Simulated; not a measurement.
Total energies of Cu(CO)Br (CuCBrO) from the program at r2SCAN-D4/def2-TZVP, gas phase (1 Eh = 27.2114 eV = 2625.5 kJ/mol). The reference geometry is relaxed at PBE0-D4/def2-SVP.

Cartesian coordinates in Å:
```
Cu 0.5366 0.0816 -0.3378
C -0.9765 -0.1653 0.6423
O -1.9244 -0.3081 1.2394
Br 2.3644 0.3918 -1.5440
```

```csv
state,geometry,energy (Eh)
charge 0 singlet,reference,-4328.06303
charge 1 doublet,reference,-4327.70416
free Cu atom (doublet),–,-1640.46806
free C atom (triplet),–,-37.83292
free O atom (triplet),–,-75.05861
free Br atom (doublet),–,-2574.09258
```

Question: Work out the vertical ionisation energy to the doublet.

Answer: E(charge 1 doublet) − E(charge 0 singlet) = -4327.70416 − (-4328.06303) = 0.35887 Eh = 9.77 eV. For comparison, −ε of the highest occupied level is 6.65 eV at this level, 3.12 eV less.

Question: What is the binding energy per atom against free atoms?

Answer: Atoms: 1 × (-1640.46806) + 1 × (-37.83292) + 1 × (-75.05861) + 1 × (-2574.09258) = -4327.45217 Eh. Binding: -4327.45217 − (-4328.06303) = 0.61086 Eh = 16.62 eV, or 4.16 eV for each of 4 atoms (no zero-point energy, no counterpoise term).

Run times: of two timed runs behind this (r2SCAN-D4/def2-TZVP single point; inputs of 4 atoms), the shorter needed 3.2 s of wall time and the longer 22 s, on 4 threads of Arm Neoverse V2. Launch command: `dft run in.yaml --threads 4 --pin off --events-out ev --progress --plain --max-ram 3916MiB`. The hosts were shared with other jobs. The program was a development build.
